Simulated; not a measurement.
Reactions of `CO[SiH2]P`.

Gas-phase electronic energies from the program, PBE0-D4/def2-TZVP geometries. CCSD(T)/CBS is the MP2 limit (def2-TZVPP, def2-QZVPP) plus CCSD(T) − MP2 in def2-TZVPP, frozen cores. This one scheme is used for every species. DFT in def2-TZVPP. For Ge outer-core shells are correlated without core-valence functions, which leaves a few kJ/mol of doubt a bond. Scalar relativity is left out up to krypton. One conformer a species, not always the lowest.

```json
{"reaction": "`CO[SiH2]P` + CH₃SH → `CSP` + `CO[SiH3]`", "CCSD(T)/CBS(def2) (kJ/mol)": "14"}
{"reaction": "`CO[SiH2]P` + `O[SiH2][SiH3]` → `O[SiH2][SiH2]P` + `CO[SiH3]`", "CCSD(T)/CBS(def2) (kJ/mol)": "?"}
{"reaction": "`CO[SiH2]P` + `C[SiH](O)S` → `C[SiH](O)P` + `CO[SiH2]S`", "CCSD(T)/CBS(def2) (kJ/mol)": "11"}
{"reaction": "`CO[SiH2]P` + H₂ → `[SiH3]P` + CH₃OH", "CCSD(T)/CBS(def2) (kJ/mol)": "71"}
{"reaction": "`CO[SiH2]P` + NH₃ → `N[SiH2]P` + CH₃OH", "CCSD(T)/CBS(def2) (kJ/mol)": "49"}
{"reaction": "`CO[SiH2]P` + `C#N` → `N#C[SiH2]P` + CH₃OH", "CCSD(T)/CBS(def2) (kJ/mol)": "?"}
{"reaction": "`CO[SiH2]P` + `S[S][GeH3]` → `CO[SiH2][S][GeH3]` + `PS`", "CCSD(T)/CBS(def2) (kJ/mol)": "-97"}
{"reaction": "`CO[SiH2]P` + `[SH][GeH3]` → `CO[SiH2][S][GeH3]` + PH₃", "CCSD(T)/CBS(def2) (kJ/mol)": "?"}
{"reaction": "`CO[SiH2]P` + HCl → `P[SiH2]Cl` + CH₃OH", "CCSD(T)/CBS(def2) (kJ/mol)": "-4"}
{"reaction": "`CO[SiH2]P` + `C[Si](C)(N)O` → `C[Si](C)(O)P` + `CO[SiH2]N`", "CCSD(T)/CBS(def2) (kJ/mol)": "2"}
```

Q: Fill in the missing values. (An estimate is asked.)

A: The calculation gave: `CO[SiH2]P` + `O[SiH2][SiH3]` → `O[SiH2][SiH2]P` + `CO[SiH3]`: -2.9 kJ/mol; `CO[SiH2]P` + `C#N` → `N#C[SiH2]P` + CH₃OH: +50.8 kJ/mol; `CO[SiH2]P` + `[SH][GeH3]` → `CO[SiH2][S][GeH3]` + PH₃: -53.6 kJ/mol.

Largest T1 diagnostic: 0.014, for `N#C[SiH2]P`.

Wall-clock times of runs on species here (2 to 14 atoms): PBE0-D4/def2-TZVPP single point (26 runs), 0.05 to 11 s each on 2 to 4 threads, plus one NVIDIA H100 GPU for 2 of the runs; PBE0-D4/def2-TZVP vibrational analysis (20 runs), 0.15 s to 3.8 min each on 2 to 4 threads, plus one NVIDIA H100 GPU for one of the runs. They ran on various AMD EPYC, Arm Neoverse and Intel Xeon processors (where recorded). Some hosts and some GPUs were shared, so the times are rough. The program was a development build.
